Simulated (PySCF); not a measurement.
# How methods differ on the ionisation energy of Fr⁴⁹⁺

Fr⁴⁹⁺ [Kr] 4d2 (3F) → Fr⁵⁰⁺ [Kr] 4d1 (2D), as a difference of total energies. Computed with PySCF 2.14 in an even-tempered Gaussian basis (18 s from 6.4 bohr⁻², ratio 2.5; 14 p from 8.3 bohr⁻², ratio 2.5; 8 d from 8.3 bohr⁻², ratio 2.5; 4 f from 34 bohr⁻², ratio 2.7; 3 g from 51 bohr⁻², ratio 2.7), with the spin-free X2C one-electron Hamiltonian (Gaussian nucleus). Correlated levels: outer shells: [Ar] 3d10 frozen; virtual orbitals above 40 to 60 times the deepest correlated orbital energy dropped. The calculations carry no spin-orbit coupling.

```
                method  ionisation energy (eV)
                   UHF                  2682.2
                   LDA                  2683.6
                   PBE                  2683.9
                  PBE0                  2683.9
                r2SCAN                  2683.8
    MP2 (outer shells)                  2681.9
SCS-MP2 (outer shells)                  2681.9
```

Spin-orbit coupling is strong in these open shells (close to jj coupling). The scalar numbers leave it out and a first-order estimate fails, so it can dominate the gap to the real levels.

Breit and QED terms and the two-electron picture change are absent.

For comparison: 2706 ± 4 eV (theoretical estimate listed by NIST; NIST Atomic Spectra Database, ionization energies).
